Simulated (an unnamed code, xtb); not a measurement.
PBE against PBE0 for 1,3,5-trisilacyclohexane, multiplicity 1. Each level is taken at its own relaxed geometries (xtb for GFN2-xTB; the unnamed code for the rest; where no basis is named, def2-SVP; DFT functionals carry a dispersion term only where D3 is named).

The structure compared is the lowest at PBE0 among those that both levels reach and that pass the checks made (modes over 15 cm⁻¹, clear bonding, no singlet with degenerate open orbitals and, where defined, T1 under 0.022 for singlets or 0.03 for open shells and <S²> within 0.1 of the pure value). Its geometry at PBE0:

```xyz
18

C     -1.5501    -0.9206     0.1334
Si    -1.5369     0.8168    -0.6015
C      0.1490     1.1681    -1.3716
Si     1.5973     0.8954    -0.1940
C      1.5079    -0.8437     0.5314
Si    -0.1442    -1.2454     1.3486
H     -1.4776    -1.6519    -0.6916
H     -2.5174    -1.1022     0.6323
H     -2.6210     0.9601    -1.6265
H     -1.8019     1.8146     0.4842
H      0.2794     0.5082    -2.2481
H      0.1723     2.2043    -1.7502
H      2.8990     1.0983    -0.9090
H      1.5268     1.8983     0.9167
H      2.3232    -0.9801     1.2624
H      1.6854    -1.5726    -0.2797
H     -0.3231    -0.3755     2.5553
H     -0.1681    -2.6720     1.8080
```
Charge 0, spin multiplicity 1.

| quantity | GFN2-xTB | PBE | PBE0 | PBE − PBE0 |
|---|---|---|---|---|
| C1C[SiH2][SiH2]C[SiH2]1 (C1) above C1[SiH2]C[SiH2]C[SiH2]1 (C3v) (kcal/mol) | 5.0 | 12.4 | 13.9 | -1.5 |
| mean C–H bond (Å) | 1.089 | 1.112 | 1.104 | +0.008 |
| mean C–Si bond (Å) | 1.900 | 1.899 | 1.886 | +0.012 |
| mean Si–H bond (Å) | 1.472 | 1.509 | 1.499 | +0.010 |
| highest mode (cm⁻¹) | 2995 | 3045 | 3132 | -87 |
| harmonic zero-point energy (kcal/mol) | 81.35 | 81.06 | 83.65 | -2.59 |

Energy differences are electronic, without zero-point terms. The ab initio and DFT runs are restricted. PBE started from a stationary point reached with GFN2-xTB; PBE0 started from a stationary point reached with GFN2-xTB. Only some starts were tried; other isomers or loose complexes may lie lower. Modes are matched by rank, not by symmetry. 

PBE0 is itself an approximate functional, so these are differences between two approximations. Differences are taken before rounding.
Bonds are judged by distance (1.2 times the sum of covalent radii, 1.32 for bridging hydrogen, 1.5 where pieces are held stiffly; atoms across a flat four-ring of two O, N, S or halogen bridges, and doubly bridged s-block atoms, are not joined).
